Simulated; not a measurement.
Gas-phase electronic energies from the program, PBE0-D4/def2-TZVP geometries. CCSD(T)/CBS adds triple-zeta CCSD(T) − MP2 to the extrapolated MP2 energy (def2 sets, frozen cores). Functionals use def2-TZVPP. B3LYP here is the variant with VWN-RPA as its local correlation; programs differ in this. HSE06 is defined as in plane-wave codes. For Ga outer-core shells are correlated without core-valence functions, which leaves a few kJ/mol of doubt a bond. Scalar relativity is left out up to krypton. One conformer a species, not always the lowest.

`[BH2][GaH][F]` + `BC[SiH3]` → `BBC[SiH3]` + `[F][GaH2]`  (formal exchange of groups at a B–Ga bond)

**Question.** Is it downhill or uphill in electronic energy at CCSD(T)/CBS, and by how much? (Best estimate.)

**Answer.** Computed: Nearly level: ΔE = -0.5 kcal/mol.

**Question.** What do these levels give: PBE0-D4, HSE06-D4, B3LYP, r2SCANh, r2SCAN0, CAM-B3LYP? (Estimate.)

**Answer.** The calculation gave: PBE0-D4 -2.8, HSE06-D4 -2.8, B3LYP -1.7, r2SCANh -2.9, r2SCAN0 -2.5, CAM-B3LYP -2.0 kcal/mol.

Largest T1 diagnostic among the species: 0.014.

At CCSD(T), def2-SVP lies −1.4 kcal/mol from the extrapolated value and def2-TZVPP −0.4 kcal/mol. Leaving LDA and LC-ωPBE aside and taking each functional with its dispersion term where it has one, the values, not all of them listed here, spread over 4.3 kcal/mol, from B97M-V to B2PLYP. LDA lies −2.1 kcal/mol from PBE without D4.

Wall-clock times of runs on species here (4 to 12 atoms): CCSD(T)/def2-SVP single point (4 runs), 1.9 to 4.6 s each; PBE0-D4/def2-TZVPP single point (4 runs), 1.5 to 4.3 s each; PBE0-D4/def2-TZVP relaxation (4 runs), 9.5 to 43 s each; PBE0-D4/def2-TZVP vibrational analysis (4 runs), 27 s to 3.5 min each. They ran on 2 threads of Arm Neoverse V1 or Arm Neoverse V2 (where recorded). Some hosts were shared with other jobs. The program was a development build.
